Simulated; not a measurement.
Program: an electronic-structure code.

input.yaml

```yaml
crystal:
  periodic: [false, false, false]
  atoms:
    - { symbol: B, position_ang: [-0.061125, -0.302392, 0.426584] }
    - { symbol: C, position_ang: [0.07594, 0.366952, 1.883511] }
    - { symbol: H, position_ang: [-0.8266, 0.208692, 2.517861] }
    - { symbol: H, position_ang: [0.960047, 0.012758, 2.458308] }
    - { symbol: H, position_ang: [0.195235, 1.466015, 1.78011] }
    - { symbol: H, position_ang: [0.949381, -0.250291, -0.294615] }
    - { symbol: F, position_ang: [-1.247803, 0.028703, -0.258639] }
    - { symbol: "N", position_ang: [-0.251996, -1.954993, 0.67425] }
    - { symbol: H, position_ang: [-0.437605, -2.425771, -0.223185] }
    - { symbol: H, position_ang: [0.584529, -2.38107, 1.096765] }
    - { symbol: H, position_ang: [-1.055803, -2.134002, 1.296251] }
basis:
  gaussian: { orbitals: def2-SVP }
hamiltonian:
  xc: pbe
  dispersion: d4
neb:
  order_check: false
  images: 0
  f_tol: 0.03
  max_iterations: 8
  initial_path: linear
  final_atoms:
    - { symbol: B, position_ang: [0.26573631, -0.87657763, -0.60350071] }
    - { symbol: C, position_ang: [-0.28749471, 0.29509889, 2.74038831] }
    - { symbol: H, position_ang: [-0.99621386, 0.50065383, 3.56517423] }
    - { symbol: H, position_ang: [0.70845116, 0.70218507, 3.00053926] }
    - { symbol: H, position_ang: [-0.64722943, 0.76894388, 1.80860327] }
    - { symbol: H, position_ang: [1.42762704, -0.64018692, -0.8807113] }
    - { symbol: F, position_ang: [-0.65175669, 0.10644955, -0.72477071] }
    - { symbol: "N", position_ang: [-0.13826604, -2.143536, -0.16231554] }
    - { symbol: H, position_ang: [-1.10527938, -2.36454079, 0.08317944] }
    - { symbol: H, position_ang: [0.51420607, -2.91746469, -0.04926311] }
    - { symbol: H, position_ang: [-0.20558047, -0.79642419, 2.57987786] }
```

Command:

```bash
$ dft run input.yaml --threads 2 --pin off --max-ram 3072MiB --backend cpu --events-out ev --progress --plain --runs-dir out
```

Does this input run?

The input was rejected before any iteration.

```
Error: invalid value for `neb.images`: must be ≥ 1; got 0
```

The PBE-D4/def2-SVP path search behind this (11 atoms in its input) lasted 0.02 s of wall time on 2 threads of Intel Xeon Platinum 8488C (Sapphire Rapids). The host was shared, and the program was a development build.
